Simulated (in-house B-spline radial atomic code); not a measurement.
Checks on a self-consistent run for Ac⁶⁺, [Kr] 4d10 4f14 5s2 (5p1/2)1 (5p3/2)4 5d10 6s2 (6p3/2)3 (8g9/2)1. Level of theory: Dirac-Hartree-Fock, average of the jj configuration, Fermi nucleus of rms radius 5.66974 fm; calculated with a radial B-spline atomic code at the basis-set limit.

```tsv
orbital	q	ε (Eh)	<1/r>	<r²>	small-component weight
1s1/2	2	-3954.64182	115.58	0.000287317	0.11786
2s1/2	2	-738.74676	29.031	0.0042535	0.02762
2p1/2	2	-710.62186	28.9399	0.00295889	0.027707
2p3/2	4	-591.05575	21.9201	0.00412478	0.023747
3s1/2	2	-189.67460	10.6095	0.0274502	0.0094497
3p1/2	2	-176.94037	10.5025	0.0248099	0.0093844
3p3/2	4	-149.35732	8.66202	0.0309387	0.0082425
3d3/2	4	-129.12968	8.54434	0.0233949	0.0080972
3d5/2	6	-123.48668	8.15921	0.0250389	0.007801
4s1/2	2	-51.22642	4.52549	0.128365	0.0033556
4p1/2	2	-45.48249	4.40681	0.129232	0.003246
4p3/2	4	-38.35716	3.80388	0.156011	0.0028505
4d3/2	4	-29.15798	3.61519	0.157101	0.0026356
4d5/2	6	-27.83382	3.48002	0.166218	0.0025255
4f5/2	6	-15.73662	3.18766	0.164318	0.0021648
4f7/2	8	-15.41221	3.13605	0.169159	0.0021187
5s1/2	2	-13.84641	1.966	0.569647	0.001013
5p1/2	1	-11.71217	1.85983	0.625156	0.00093236
5p3/2	4	-10.02930	1.64257	0.751248	0.00079986
5d3/2	4	-6.50361	1.4298	0.95701	0.00062992
5d5/2	6	-6.34673	1.38638	1.00899	0.00060359
6s1/2	2	-4.42571	0.884854	2.49664	0.00028302
6p3/2	3	-3.36292	0.73607	3.43912	0.00021371
8g9/2	1	-0.39982	0.124258	152.842	1.3577e-05
```

Electron-electron repulsion V_ee = 8972.5276 hartree.

Question: What total energy follows from the eigenvalues?

Answer: The eigenvalues count the repulsion twice, so E = Σqε - V_ee = -16771.498 - 8972.528 = -25744.025 hartree; the run printed -25744.025.

Question: Does the Dirac virial theorem hold?

Answer: For a point nucleus E = -2c²Σq·w, with w the small-component weight. Here Σq·w = 0.68495 and c = 137.0360, so the ratio E/(-2c²Σq·w) is 1.000732; the finite nucleus accounts for the departure from 1.

Question: What diamagnetic shielding (Lamb formula) and susceptibility (Langevin formula) do the radii give?

Answer: σ = (α²/3)Σq<1/r> = 737.925/(3·137.036²) = 13098 ppm, and χ = -0.79199×10⁻⁶·Σq<r²> = -149.2×10⁻⁶ cm³/mol with Σq<r²> = 188.41 bohr². Both are non-relativistic formulas without the paramagnetism of open shells; for so heavy an element the full relativistic shielding is larger by tens of per cent and can be twice as large.

Timing: the run behind this took 2 s of wall time on one thread (processor not recorded).
